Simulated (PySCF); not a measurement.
**Electron correlation in Db(77+) (dubnium, charge +77)**

Starting occupation: [Ar] 3d10. Computed with PySCF 2.14 in an uncontracted even-tempered set (17 s from 11 bohr⁻², ratio 2.6; 15 p from 14 bohr⁻², ratio 2.6; 10 d from 14 bohr⁻², ratio 2.6; 5 f from 14 bohr⁻², ratio 2.8), with X2C-1e with screened-nucleus spin-orbit coupling, Gaussian nucleus. Frozen: [Ar]; 10 electrons correlated; the 94 highest virtual spinors left out.

MP2 pair energies summed by pair of shells (mhartree):

| pair | energy | share (%) |
| --- | --- | --- |
| 3d3/2-3d5/2 | -193.23 | 49.5 |
| 3d5/2-3d5/2 | -137.53 | 35.2 |
| 3d3/2-3d3/2 | -59.87 | 15.3 |

Total MP2 correlation energy: -390.63 mhartree.

The virtual space was cut to 70 spinors, which keep -385.95 of the -390.63 mhartree of MP2 correlation.

```
  level  correlation energy (mhartree)
   CCSD                        -383.63
    (T)                          -0.07
CCSD(T)                        -383.70
```

Diagnostics: T1 = 2.2e-05, largest double amplitude 0.003.

Question: Is a single reference adequate?

Answer: Yes: T1 lies below 0.03 and no double amplitude reaches 0.07.

At this charge the one-electron X2C treatment keeps the bare 1/r₁₂, with no two-electron picture change or Breit term. The effect here is smaller than on the frozen 1s shell.

Of two timed runs behind this, the shorter took 4.7 s of wall time and the longer 64 s, on one thread of AMD EPYC 7R43. The hosts were shared with other jobs, which can slow a run. Work shared with other runs, such as the integrals, isn't counted.
